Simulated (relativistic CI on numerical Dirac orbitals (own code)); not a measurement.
**Fl: computed level list**

Method of calculation: Dirac-Coulomb-Breit CI, KLI orbitals optimised for each configuration, model QED, valence Slater integrals scaled by 0.85, P86 correlation energy added to each configuration (own radial code, finite nucleus).

Configurations in the expansion (outside the closed core [Rn] 5f14 6d10): 7s²7p², 7s²7p7d, 7s²7p8s, 7s²7p9s, 7s²7p8p, 7s²7p9p, 7s²7p8d, 7s²7p6f, 7s²7p9d, 7s²7p7f, 7s²7d², 7s²7p5g, 7s²7p8f, 7s²7p9f, 7s7p³. Levels of other configurations are missing.

The lowest level is 7s²7p² ³P0, with 74 % of that term; Hund's rules for 7s²7p² give ³P with J = 0, in agreement.

```tsv
No.	Configuration	Term	J	E (cm⁻¹)	%	Landé g	jj configuration (%)
1	7s²7p²	³P	0	0.0	74		7p1/2^2 (99)
2	7s²7p²	³P	1	27467.3	100	1.500	7p1/2 7p3/2 (100)
3	7s²7p²	¹D	2	30482.1	60	1.194	7p1/2 7p3/2 (99)
4	7s²7p8s	³P°	0	44319.1	100		7p1/2 8s (100)
5	7s²7p8s	³P°	1	44625.5	68	1.341	7p1/2 8s (99)
```

Energies count from the lowest computed level; ° marks odd parity. Filled j subshells are mostly left out of the jj labels.

The mean weight of the leading LS term, summed over parents, in these 5 levels is 80 %, and that of the leading jj configuration (from the same eigenvectors) 99 %, so jj coupling describes them better and the LS labels are nominal.

For a near-neutral ion this model can misplace configurations by up to about 10,000 cm⁻¹ (more where the count of f electrons changes) and terms by 10 to 25 % of their spread. Rates follow the energies as ν³ (E1, M1) or ν⁵ (E2), so they and the lifetimes can be off by large factors. The fine structure of a lone outer electron comes out too small, for d and f at times inverted, and misplaced configurations move strength between like terms.

Time and hardware: the calculation behind this took 3.2 s of wall time on one thread (processor not recorded).
